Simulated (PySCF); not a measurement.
Excited states between 380 and 750 nm. Vertical TDDFT excitations of isolated species (PySCF; the level stands beside each; core orbitals frozen in the response), one conformer each, no solvent.

1. `C=C=C(C)C`
2. `C1=CCCC1`
3. `C=C=CCC`
4. `CC#CCC`
5. `C1=Cc2ccccc2[SiH2]1`
6. `[C-]#CC#CC#[O+]`

Problem. For which of them does the calculation put a singlet between 380 and 750 nm?

Solution. 6.

1. (PBE0/def2-SVPD on a GFN2-xTB geometry) 219 nm (f 0.000); 192 nm (f 0.001); 191 nm (f 0.000); 174 nm (f 0.061); 172 nm (f 0.122).
2. (wB97X-D/def2-SVPD on a GFN2-xTB geometry) 178 nm (f 0.009); 174 nm (f 0.253); 155 nm (f 0.022); 155 nm (f 0.000); 147 nm (f 0.038).
3. (B3LYP/def2-SVPD on a PBE0-D3(BJ)/def2-SVP geometry) 222 nm (f 0.001); 203 nm (f 0.000); 185 nm (f 0.036); 181 nm (f 0.013); 176 nm (f 0.223).
4. (B3LYP/def2-SVPD on a PBE0-D3(BJ)/def2-SVP geometry) 198 nm (f 0.001); 194 nm (f 0.024); 191 nm (f 0.002); 187 nm (f 0.002); 187 nm (f 0.001).
5. (CAM-B3LYP/def2-SVPD on a PBE0-D3(BJ)/def2-SVP geometry) 275 nm (f 0.092); 250 nm (f 0.013); 207 nm (f 0.001); 205 nm (f 0.596); 196 nm (f 0.171).
6. (CAM-B3LYP/def2-SVPD on a PBE0-D3(BJ)/def2-SVP geometry) 489 nm (f 0.000); 453 nm (f 0.000 summed over 2 states); 317 nm (f 0.022 summed over 2 states); 220 nm (f 0.000); 210 nm (f 0.000 summed over 2 states). 3 computed singlets (S1 to S3) lie in the visible range (380 to 750 nm), S1 for one at 489 nm, dark in the vertical dipole picture (f under 0.0005); light of that wavelength is green-blue to blue-green, and its complementary colour is orange to red; a Tamm–Dancoff triplet lies at 574 nm, without intensity as long as spin–orbit coupling is left out.

Wall times: TDDFT wB97X-D/def2-SVPD (13 atoms), 13 s; TDDFT PBE0/def2-SVPD (13 atoms), 20 s; TDDFT B3LYP/def2-SVPD (2 runs, 13 atoms), 44 to 65 s each; TDDFT CAM-B3LYP/def2-SVPD (2 runs, 6 to 17 atoms), 37 s to 3.5 min each. They ran on one thread of Arm Neoverse V1 (where recorded). The times give a sense of scale, and aren't a controlled comparison. Some hosts were shared, so the times are rough.
